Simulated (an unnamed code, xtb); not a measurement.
One start relaxed at several levels (xtb for GFN2-xTB, else the unnamed code in def2-TZVPD; the unnamed code runs unrestricted): [O2Si]− (intended: bonds O1–Si2, Si2–O3), all coordinates scaled by 1.25.

```xyz
3

O      0.1759     1.2715    -1.2446
Si    -0.5027     0.0944     0.1380
O      0.3269    -1.3660     1.1066
```
Charge -1, spin multiplicity 2.

Bonds are judged by distance (1.2 times the sum of covalent radii, 1.32 for bridging hydrogen, 1.5 where pieces are held stiffly; atoms across a flat four-ring of two O, N, S or halogen bridges, and doubly bridged s-block atoms, are not joined).

The multiplicity alone is fixed; the levels may sit in different spatial states.

```
level     first stationary point  lowering from it (kcal/mol)  final structure  point group  O–Si bonds (Å)  lowest mode (cm⁻¹)  rough cost (core-s, shared machine)
--------  ----------------------  ---------------------------  ---------------  -----------  --------------  ------------------  -----------------------------------
GFN2-xTB                 minimum                          0.0       same bonds          C2v           1.551                 362                                    -
PBE                      minimum                          0.0       same bonds          C2v           1.573                 309                                   60
r2SCAN0                  minimum                          0.0       same bonds          C2v           1.543                 352                                  100
```

GFN2-xTB: This xTB method has no spin polarisation; the multiplicity only sets the occupations.
PBE: At the end point <S²> = 0.75.
r2SCAN0: At the end point <S²> = 0.76.
